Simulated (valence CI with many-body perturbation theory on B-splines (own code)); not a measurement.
Energy levels of Rg³⁷⁺

Level of theory: valence CI with perturbative core correlation (CI+MBPT): six valence electrons over a frozen Dirac-Fock core [Xe] 4f14, a basis of 7 s, 7 p, 8 d, 6 f, 4 g, 1 h functions for each j, with the one-electron correlation potential Σ1, the two-electron term Σ2, the three-electron term Σ3, Breit, model QED; selected CI, second order for the rest, scaled by the run's own slope (own B-spline code, finite nucleus).

No measured spectrum was set against this ion. As an estimate, large intervals hold to a few tenths of a per cent, small ones and those within an open d or f shell to about a per cent. Not all symmetries were solved, so the list stops early. Among the levels kept, up to 450 cm⁻¹ of a level comes from second order outside the variational space, and about a tenth of that is noise between levels of different J, which matters for small intervals. Only levels of the ground parity were solved; by the run's estimate the other parity begins above the list, which can be wrong where configurations are misplaced. The start configuration was taken from a lighter ion of the sequence.

Levels 1 to 7 of 7, with energies above the lowest level, (5d3/2^4 5d5/2^2) J=4. "Leading %" is the weight of the configuration and term that name the level; weights of strongly mixed levels are sums over their largest components and can fall short, and the name can then belong to a minority configuration. In the jj column 3d3/2^4 stands for four electrons in 3d with j = 3/2. Lifetimes count E1, E2, E3, M1 and M2 decay at the calculated energies, and are blank where another channel may lead or the interval is too uncertain; long ones can be off by a factor of two.

```
No.  Configuration  Term  J  E (eV)  Leading %      g  Lifetime              Leading jj
  1            5d⁶    ³F  4   0.000         42  1.224            5d3/2^4 5d5/2^2 (99 %)
  2            5d⁶    ³P  2   2.313         36  1.239     217 s  5d3/2^4 5d5/2^2 (98 %)
  3            5d⁶    ³P  0   8.316         58           477 ms  5d3/2^4 5d5/2^2 (97 %)
  4            5d⁶    ⁵D  3  34.169         56  1.327   1.91 μs  5d3/2^3 5d5/2^3 (98 %)
  5            5d⁶    ⁵D  4  34.514         46  1.192   2.16 μs  5d3/2^3 5d5/2^3 (98 %)
  6            5d⁶    ⁵D  1  35.669         42  1.227   1.64 μs  5d3/2^3 5d5/2^3 (99 %)
  7            5d⁶    ³G  5  37.240         62  1.134   9.54 μs  5d3/2^3 5d5/2^3 (99 %)
```

The ionisation energy to 5d⁵ ²D5/2 of the next ion comes out as 1307.6 eV. All 7 levels together are meant to be complete up to 37.540 eV.

The calculation behind this took 43 min of wall time on one thread of Intel Xeon at 2.3 GHz. The host was shared with other jobs, which can slow a run.
